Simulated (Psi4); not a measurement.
C2H10GaOP (SMILES P.[CH3][Ga]([CH3])[OH]), singlet, geometry from GFN2-xTB (such geometries of metal compounds can be far from the true shape).

Psi4 was given this input:
```
memory 2 GB

molecule mol {
0 1
Ga   -0.341686    0.295478    0.428431
C    -0.126955    2.238420   -0.150077
H     0.844406    2.639423    0.142210
H    -0.893367    2.878668    0.292289
H    -0.217355    2.313062   -1.236572
C     0.272045   -0.615268    2.145992
H     1.234533   -0.229826    2.484461
H     0.371305   -1.690724    1.979241
H    -0.444447   -0.469483    2.957446
O    -1.458256   -0.649123   -0.552163
H    -2.380341   -0.860149   -0.645981
P     1.259271   -0.941019   -1.394080
H     0.633578   -0.688767   -2.599610
H     0.855295   -2.260989   -1.340061
H     2.495107   -1.221690   -1.961761
}

set {
  basis sto-3g
  reference rhf
}

energy('scf')
print_variables()
```

Question: What is the computed number of basis functions (HF/STO-3G (Psi4))?

Answer: 52

Question: Estimate the nuclear repulsion energy that HF/STO-3G returns for this input.

Answer: 469.4959 Eh

Question: What is the computed total energy (HF/STO-3G)?

Answer: -2392.2643 Eh
